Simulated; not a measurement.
Results of a calculation; reference values are marked as such.
Species: the tin ion Sn3+. Configuration: [Kr] 4d8 5s1 5d2 (not the ground configuration). Code: a radial shooting solver on a logarithmic mesh with Libxc functionals. Model: Dirac Kohn-Sham, SOGGA, spin-unpolarised, spherical densities, finite nucleus; open shells fill j = l - 1/2 first; Fermi nuclear charge, rms radius 4.6519 fm.

X-ray form factor f0, the Fourier transform of the density (f0(0) = 47):

sin(theta)/lambda (1/angstrom)  f0 (electrons)
0.05                                    46.234
0.1                                     44.286
0.15                                    41.837
0.2                                     39.331
0.25                                    36.892
0.3                                     34.519
0.4                                     30.049
0.5                                     26.219
0.6                                     23.190
0.8                                     19.088
1                                       16.346
1.25                                    13.469
1.5                                     10.917
2                                        7.376

Timing: the run behind this took 0.15 s of wall time on one thread (processor not recorded).
